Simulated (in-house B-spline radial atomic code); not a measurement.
**RPA and G0W0 on B3LYP (VWN-RPA): Rf2+**

Configuration [Rn] 5f14 7s2, mean-field start B3LYP (VWN-RPA). Computed with an all-electron radial atomic-structure program (B-spline basis): all electrons, scalar-relativistic (spin-free one-electron X2C), finite nucleus, each spin shell either full or empty, empty states to l = 9 with an (l + 1/2)⁻⁴ tail; G0W0 by contour deformation at full frequency.

Without the two-electron picture change, the correlation of inner shells comes somewhat too large for so heavy an element.

Command:
```bash
python run_gw.py task.json out
```
Settings (radii: box in bohr, nucleus in fm):
```
Z                        104
electrons                102
configuration            [Rn] 5f14 7s2
hamiltonian              x2c
method                   b3lyp
lmax                     9
rms_radius               5.95324
spin_polarised           False
box_radius               17.55
intervals                68
ion_configuration        [Rn] 5f14 7s1
```

Time taken, with all properties: 40 s on 1 thread of Arm Neoverse N1, on a shared host.

Energies (hartree):

```tsv
term	value
mean-field total	-38527.85269
Hartree-Fock functional on these orbitals	-38516.04828
direct second order	-11.399
second-order exchange	2.7304
SOSEX correction	2.5506
```

(1) What is the RPA correlation energy, and what remains with SOSEX?

Quasi-particle levels (eV):

```csv
level,occupied,mean field,Σx - vxc,Σc,QP weight,G0W0
7s,yes,-20.954,-1.27,?,?,?
6d,no,-17.266,5.17,-2.58,0.756,-14.676
```

G0W0 = mean field + (Σx - vxc) + Σc, with Σc (partial-wave tail included) taken at the quasi-particle energy. Only the outer levels were computed. Levels of low weight are left out.

(2) Where does G0W0 put 7s?

(3) What does it cost to remove one electron (to [Rn] 5f14 7s1) by differences of total energies, each species on its own start (correlation terms add to the Hartree-Fock functional)?

## Answers

(1) RPA gives -9.8769 hartree (-2.63 eV per electron); RPA + SOSEX gives -7.3263, and the second-order doubles -8.6684 hartree (no singles). RPA lacks exchange-type terms and so overcorrelates at short range.

(2) At -24.077 eV, with Σc = -1.85 eV and a quasi-particle weight of 0.930. The tabulated removal energy is 23.84 ± 0.04 eV (NIST, tabulated theory); the calculation leaves out spin-orbit coupling, Breit and QED terms, and what these don't explain is the method's own error.

(3) B3LYP (VWN-RPA) 23.883 eV, Hartree-Fock functional 22.046 eV, + RPA 24.042 eV, + RPA + SOSEX 23.643 eV, + second order 25.019 eV. Tabulated: 23.84 ± 0.04 eV (NIST, tabulated theory); the calculation leaves out spin-orbit coupling, Breit and QED terms, and what these don't explain is the method's own error.
